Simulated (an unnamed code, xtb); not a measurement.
# A geometry optimisation of CH2Cl3Ga with r2SCAN-D4/def2-SVP

The starting geometry of this gas-phase singlet has its atoms placed at random.

```json
{"atom": "C", "x (Å)": "1.4851", "y (Å)": "-0.7440", "z (Å)": "-0.8705"}
{"atom": "Cl", "x (Å)": "-0.2404", "y (Å)": "-1.8566", "z (Å)": "1.3551"}
{"atom": "Cl", "x (Å)": "-0.7694", "y (Å)": "-0.1235", "z (Å)": "0.8363"}
{"atom": "Cl", "x (Å)": "-1.1827", "y (Å)": "-1.1409", "z (Å)": "-1.1324"}
{"atom": "Ga", "x (Å)": "0.4443", "y (Å)": "1.2720", "z (Å)": "-1.6384"}
{"atom": "H", "x (Å)": "0.7238", "y (Å)": "2.0196", "z (Å)": "-0.4718"}
{"atom": "H", "x (Å)": "-0.7497", "y (Å)": "1.8935", "z (Å)": "-0.5615"}
```

Task: One run relaxed it with r2SCAN-D4/def2-SVP. What is a likely outcome?

Result: It ends as a structure with Cl4 bridging C1 and Cl2, given below by its coordinates. Distances that change by over a tenth: Cl2–Cl4 (2.75 → 2.44 Å), Ga5–H7 (1.72 → 1.55 Å). Contacts that open: Cl2–Cl3 (1.88 → 4.65 Å), Cl3–Cl4 (2.25 → 3.67 Å), Ga5–H6 (1.41 → 2.73 Å). Contacts that close: C1–Cl4 (2.71 → 1.64 Å), C1–Ga5 (2.40 → 1.95 Å), C1–H6 (2.89 → 1.10 Å), Cl3–Ga5 (3.09 → 2.14 Å).

The energy falls by 13.47 eV over 51 steps:

```csv
step,E − E(last) (eV)
1,13.473
7,4.828
12,3.760
18,2.830
23,2.811
29,2.790
34,2.132
40,0.130
45,0.004
51,0.000
```

Final geometry (Å):

| atom | x (Å) | y (Å) | z (Å) |
| --- | --- | --- | --- |
| C | 0.4313 | -0.0590 | -1.1285 |
| Cl | 0.8146 | -2.4748 | 1.4019 |
| Cl | -2.2195 | 0.9816 | 0.7485 |
| Cl | -0.0251 | -1.5747 | -0.7062 |
| Ga | -0.5114 | 1.4980 | -0.4333 |
| H | 1.3963 | -0.0313 | -1.6538 |
| H | -0.1753 | 2.9802 | -0.7116 |

From the same start GFN2-xTB ends elsewhere, differing in C1–Cl2 (1.84 against 3.52 Å here), C1–H6 (3.05 against 1.10 Å here), C1–H7 (1.09 against 3.13 Å here), Cl2–Cl4 (2.91 against 2.44 Å here), Cl2–Ga5 (2.43 against 4.57 Å here), Ga5–H6 (1.55 against 2.73 Å here).

From so rough a start the end depends on the optimiser's path, so another program may land elsewhere. The end wasn't checked by frequencies. Run with the unnamed code, 3.3 min on 2 threads of Arm Neoverse V2, on a shared host.
